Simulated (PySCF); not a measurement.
Al2(mu-OMe)2(H)4 (C₂H₁₀Al₂O₂), SMILES C[O][AlH2].C[O][AlH2] (of the two monomers; the molecule is their bridged dimer), neutral, multiplicity 1. Atoms are numbered in the order given.

```xyz
16

Al     0.0000     0.0000     1.4258
Al     0.0000     0.0000    -1.4258
O     -1.1984    -0.1654     0.0000
C     -2.6078     0.0198     0.0000
H     -2.9157     0.5880     0.8922
H     -3.1222    -0.9545     0.0000
H     -2.9157     0.5880    -0.8922
H     -0.3064     1.3490     2.2025
H      0.3064    -1.3490     2.2025
O      1.1984     0.1654     0.0000
C      2.6078    -0.0198     0.0000
H      2.9157    -0.5880    -0.8922
H      2.9157    -0.5880     0.8922
H      3.1222     0.9545     0.0000
H     -0.3064     1.3490    -2.2025
H      0.3064    -1.3490    -2.2025
```

Geometry: B3LYP-D3(BJ)/def2-SVP. The isomer is the one that the SMILES or the coordinates give; other isomers of the formula were not compared.

These are IEF-PCM-ωB97X/def2-SVP run with PySCF 2.14.0 values and carry that method's errors.

The values are the electrostatic part of the solvation free energy, E(continuum) − E(gas) at the gas-phase geometry, in a cavity of scaled van der Waals radii (PySCF's table); cavitation and dispersion terms are not included. A continuum can't describe solvent molecules that bind to the metal. In vacuum the orbital gap is 11.74 eV. The dipole moment in vacuum is 0.00 D.

```tsv
solvent	ε	ΔG(elec) (kcal/mol)	dipole (D)	gap (eV)
water	78.36	-6.9	0.00	12.12
acetonitrile	35.69	-6.7	0.00	12.11
1-octanol	9.86	-6.0	0.00	12.07
```
